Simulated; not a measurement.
Reactions of C₃H₆AlF (`FC1C[CH]1[AlH2]`).

Computed with an electronic-structure code on PBE0-D4/def2-TZVP structures; ΔE is electronic, products minus reactants. CCSD(T)/CBS is the MP2 limit (def2-TZVPP, def2-QZVPP) plus CCSD(T) − MP2 in def2-TZVPP, frozen cores. This one scheme is used for every species, atoms too. DFT in def2-TZVPP. B3LYP here is the variant with VWN-RPA as its local correlation; programs differ in this. No spin–orbit coupling; open shells (•) take unrestricted orbitals. Spin–orbit coupling would lower the free atoms: a little for Al, C, F. For Ge, Se outer-core shells are correlated without core-valence functions, so the limit isn't a true one: a few kJ/mol of doubt a bond, and 10 to 20 or more in all where bonds break to atoms. Scalar relativity is left out up to krypton. One conformer a species, not always the lowest. Close contacts that the SMILES don't draw, and that count in the energies: Al···F 2.00 Å in `FC[S][AlH2]`.

| reaction | CCSD(T)/CBS(def2) (eV) |
| --- | --- |
| `F[C@H]1C[C@@H]1[AlH2]` → Al• + 3 C• + F• + 6 H• | ? |
| `F[C@H]1C[C@@H]1[AlH2]` + `NCS` → `[AlH2][NH]CS` + `FC1CC1` | ? |
| `F[C@H]1C[C@@H]1[AlH2]` + H₂ → `FC1CC1` + `[AlH3]` | -0.10 |
| `F[C@H]1C[C@@H]1[AlH2]` + `NC[S][GeH3]` → `NC[S][AlH2]` + `F[C@H]1C[C@@H]1[GeH3]` | -0.49 |
| `F[C@H]1C[C@@H]1[AlH2]` + `[SiH3][SeH]` → `[AlH2][Se][SiH3]` + `FC1CC1` | -1.34 |
| `F[C@H]1C[C@@H]1[AlH2]` + H–F → `F[C@H]1C[C@@H]1F` + `[AlH3]` | 1.10 |
| `F[C@H]1C[C@@H]1[AlH2]` + `FCS` → `FC[S][AlH2]` + `FC1CC1` | -1.23 |
| `F[C@H]1C[C@@H]1[AlH2]` + silicon tetrafluoride → `F[Si](F)(F)[AlH2]` + `F[C@H]1C[C@@H]1F` | 2.65 |
| `F[C@H]1C[C@@H]1[AlH2]` + acetylene → `C#[C][AlH2]` + `FC1CC1` | ? |
| `F[C@H]1C[C@@H]1[AlH2]` + `N[SiH2]O[SiH3]` → `[AlH2][NH][SiH2]O[SiH3]` + `FC1CC1` | -1.06 |

(1) Fill in the missing values. (Estimate.)

Largest T1 diagnostic: 0.018, for Al•.

Results:

(1) Computed: `F[C@H]1C[C@@H]1[AlH2]` → Al• + 3 C• + F• + 6 H•: +41.68 eV; `F[C@H]1C[C@@H]1[AlH2]` + `NCS` → `[AlH2][NH]CS` + `FC1CC1`: -1.05 eV; `F[C@H]1C[C@@H]1[AlH2]` + acetylene → `C#[C][AlH2]` + `FC1CC1`: -0.60 eV.

Wall times of runs on species here (2 to 13 atoms): PBE0-D4/def2-TZVPP single point (21 runs), 0.05 to 5.5 s each on 2 to 4 threads; PBE0-D4/def2-TZVP relaxation (21 runs), 0.15 to 94 s each on 2 to 4 threads, plus one NVIDIA H100 GPU for one of the runs; MP2/def2-QZVPP single point (16 runs), 5.5 to 37 s each on 2 to 4 threads; PBE0-D4/def2-TZVP vibrational analysis (20 runs), 0.15 s to 3.1 min each on 2 to 4 threads, plus one NVIDIA H100 GPU for one of the runs. They ran on various AMD EPYC, Arm Neoverse and Intel Xeon processors (where recorded). Some hosts and some GPUs were shared, so the times are rough. The program was a development build.
